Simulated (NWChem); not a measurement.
BNH$_{4}$Cl$_{2}$; SMILES of its parts ClBCl.N

```xyz
8

B     -0.2029     0.5430     0.0000
H     -0.3775     1.7418     0.0000
Cl     0.5841    -0.0710     1.5448
Cl     0.5841    -0.0710    -1.5448
N     -1.6661    -0.1511     0.0000
H     -1.5573    -1.1692     0.0000
H     -2.1934     0.1157     0.8344
H     -2.1934     0.1157    -0.8344
```
Atoms are numbered in this order, from 1.

Results from NWChem. Pople sets run with spherical d functions. Structure relaxed at the PBE0/def2-SVP level. Atomic charges in e: unrestrained fits to the electrostatic potential beside Mulliken populations; buried atoms are poorly determined by the fit.

**Question.** Predict the results for Hartree-Fock/6-31G*. Quantities: ESP B1; Mulliken B1; ESP Cl3; Mulliken Cl3; ESP Cl4; Mulliken Cl4; ESP N5; Mulliken N5; relative RMS misfit of the potential (%).

**Answer.** 
```json
{
  "ESP B1": "0.60",
  "Mulliken B1": "0.30",
  "ESP Cl3": "-0.40",
  "Mulliken Cl3": "-0.30",
  "ESP Cl4": "-0.39",
  "Mulliken Cl4": "-0.30",
  "ESP N5": "-0.46",
  "Mulliken N5": "-0.98",
  "relative RMS misfit of the potential (%)": "13"
}
```
